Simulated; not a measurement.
Values are calculated unless marked as measured or tabulated.
All-electron atom: Lv XIV in [Hg] 5f14 6p5 6d4 (not the ground configuration). Code: a radial shooting solver on a logarithmic mesh with Libxc functionals. Model: scalar-relativistic Kohn-Sham, BLYP, spin-polarised, spherical densities, finite nucleus; open shells are filled with parallel spins first (spin-orbit coupling, left out, can overturn this in heavy ions); Fermi nuclear charge, rms radius 6.12 fm (estimated from 0.836 A^(1/3) + 0.57 fm). Some entries of the table are withheld. Estimate them.

orbital  occ.  eigenvalue (Ry)  <1/r> (bohr^-1)
1s up       1        -15598.49            206.4
1s down     1        -15598.48            206.4
2s up       1        -3247.411            48.67
2s down     1        -3247.382            48.67
2p up       3        -2376.585            32.97
2p down     3        -2376.555            32.97
3s up       1        -890.0628            17.13
3s down     1        -890.0459            17.13
3p up       3        -658.9708            12.93
3p down     3        -658.9543            12.93
3d up       5        -529.2317            11.54
3d down     5        -529.2080            11.54
4s up       1        -270.5378            7.457
4s down     1        -270.5080            7.456
4p up       3        -195.8873            5.905
4p down     3        -195.8608            5.905
4d up       5        -146.6152            5.257
4d down     5        -146.5847            5.257
4f up       7        -102.2833            4.883
4f down     7        -102.2540            4.884
5s up       1        -84.51804            3.550
5s down     1        -84.45490            3.550
5p up       3        -59.37136            2.850
5p down     3        -59.31448            2.850
5d up       5        -41.10881            2.445
5d down     5        -41.04700            2.446
6s up       1        -29.10889              (1)
6s down     1        -28.89529              (2)
5f up       7        -24.54383            2.044
5f down     7        -24.44787            2.052
6p up       3        -21.58655            1.335
6p down     2        -21.25772            1.344
6d up       4        -15.78372              (3)
6d down     0        -15.42871              (4)

Answer. 
(1) 6s up <1/r> (bohr^-1): 1.680
(2) 6s down <1/r> (bohr^-1): 1.693
(3) 6d up <1/r> (bohr^-1): 1.096
(4) 6d down <1/r> (bohr^-1): 1.092

The calculation behind this took 0.33 s of wall time on one thread (processor not recorded).
